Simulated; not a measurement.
sodium chloride (ClNa), singlet, geometry from GFN2-xTB (such geometries of metal compounds can be far from the true shape).

The program was given this input:
Input:
```yaml
crystal:
  periodic: [false, false, false]
  atoms:
    - {symbol: Na, position_ang: [-0.00000000, -0.00000000, -1.36328114]}
    - {symbol: Cl, position_ang: [0.00000000, 0.00000000, 0.88212309]}
basis:
  gaussian:
    orbitals: def2-SVPD
hamiltonian:
  xc: {name: BHLYP}
```

Q: What does this run give for the total energy, number of basis functions?

A: 
```yaml
total_energy: -622.3609 Eh
number_of_basis_functions: 45
```
